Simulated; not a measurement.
Initial-state core-level shifts of the berkelium ion Bk2+ when its valence configuration changes from [Rn] 5f9. Method: scalar-relativistic Kohn-Sham, PBE, spin-unpolarised, spherical densities, point nucleus; computed with a radial shooting solver on a logarithmic mesh with Libxc functionals. Shifts are changes of the shell-averaged eigenvalues in eV (positive: less bound).

valence,1s,3d,4p,5d
5f8 7p1,-8.095,-8.631,-8.588,-8.222
5f8 7s1,-6.537,-7.094,-7.047,-6.680
5f7 6d2,-10.283,-11.413,-11.314,-10.367
5f7 6d1 7p1,-13.534,-14.695,-14.583,-13.650
5f7 7p2,-16.854,-18.050,-17.918,-16.988

Timing: 6 timed runs behind this took 0.25 to 0.28 s of wall time each (median 0.26 s), on one thread (processor not recorded).
